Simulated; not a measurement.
Program: an electronic-structure code. Geometries: PBE0-D4/def2-TZVP. ΔE: electronic, gas phase. CCSD(T)/CBS adds triple-zeta CCSD(T) − MP2 to the extrapolated MP2 energy (def2 sets, frozen cores). This one scheme is used for every species. Functionals use def2-TZVPP. B3LYP here is the variant with VWN-RPA as its local correlation; programs differ in this. Each species was taken in one conformer, which may not be the lowest.

Reaction (redistribution): `NB[SiH2]N` + `NC([SiH3])S` → `N[SiH2][SiH3]` + `NBC(N)S`

```csv
level,ΔE (kcal/mol),difference from CCSD(T)/CBS
PBE-D4,-8.3,-1.8
r2SCAN-D4,-8.1,-1.6
PBE0-D4,-8.3,-1.8
B3LYP-D4,-7.7,-1.2
ωB97X-V,-6.8,-0.3
ωB97M-V,-6.5,0.0
B2PLYP,-7.1,-0.6
PBE,-8.3,-1.8
r2SCAN,-8.1,-1.6
PBE0,-8.2,-1.7
B3LYP,-7.7,-1.2
HF/def2-TZVPP,-7.5,-1.0
MP2/def2-TZVPP,-6.2,0.3
SCS-MP2/def2-TZVPP,-6.0,0.5
CCSD/def2-TZVPP,-6.8,-0.3
CCSD(T)/def2-TZVPP,-6.7,-0.2
HF/def2-QZVPP,-7.4,-0.9
MP2/def2-QZVPP,-6.1,0.4
SCS-MP2/def2-QZVPP,-5.8,0.7
HF/CBS(def2),-7.4,-0.9
MP2/CBS(def2),-6.0,0.5
CCSD/CBS(def2),-6.6,-0.1
CCSD(T)/CBS,-6.5,0
```

Largest T1 diagnostic among the species: 0.013.

In def2-TZVPP, CCSD(T) changes the Hartree–Fock value by +0.8 kcal/mol (the triples alone add +0.1 kcal/mol) and MP2 changes it by +1.3 kcal/mol.

CCSD(T)/CBS has its own doubt, a few kJ/mol and more with outer-core shells, so smaller differences from it don't rank the levels.

Wall times of runs on species here (10 to 12 atoms): PBE-D4/def2-TZVPP single point (4 runs), 2.7 to 6 s each on 2 to 4 threads; CCSD(T)/def2-TZVPP single point (4 runs), 6.5 s to 5.9 min each on 2 to 4 threads, plus one NVIDIA H100 GPU for one of the runs. They ran on Arm Neoverse N1 or Arm Neoverse V2 (where recorded). Some hosts and some GPUs were shared, and the program was a development build.
